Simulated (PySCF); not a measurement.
## Ionisation energy of Rf⁹⁴⁺ by level of theory

Rf⁹⁴⁺ [Ne] (1S) → Rf⁹⁵⁺ [He] 2s2 2p5 (2P), as a difference of total energies. Computed with PySCF 2.14 in an even-tempered Gaussian basis (17 s from 91 bohr⁻², ratio 2.2; 14 p from 120 bohr⁻², ratio 2.2; 5 d from 450 bohr⁻², ratio 2.4; 5 f from 670 bohr⁻², ratio 2.4; 4 g from 1000 bohr⁻², ratio 2.4), with the spin-free X2C one-electron Hamiltonian (Gaussian nucleus). Correlated levels: nothing frozen; virtual orbitals above 40 to 60 times the deepest correlated orbital energy dropped. The calculations carry no spin-orbit coupling.

| method | ionisation energy (eV) |
| --- | --- |
| UHF | 35083.4 |
| LDA | 35071.8 |
| PBE | 35075.9 |
| PBE0 | 35078.3 |
| r2SCAN | 35085.7 |
| B2PLYP | 35081.9 |
| M06-L | 35084.8 |
| MP2 (all electrons) | 35085.6 |
| SCS-MP2 (all electrons) | 35085.4 |

Task: How much does correlation contribute at MP2 (all electrons)?

Result: 35085.6 − (35083.4) = 2.2 eV, measured against UHF.

A first-order spin-orbit estimate (lowest level to lowest level, LS coupling) adds -2041.0 eV.

For this ion Breit and QED terms and the two-electron picture change, all absent here, outweigh the differences among the correlated methods.

For comparison: 33100 ± 400 eV (theoretical estimate listed by NIST; NIST Atomic Spectra Database, ionization energies).
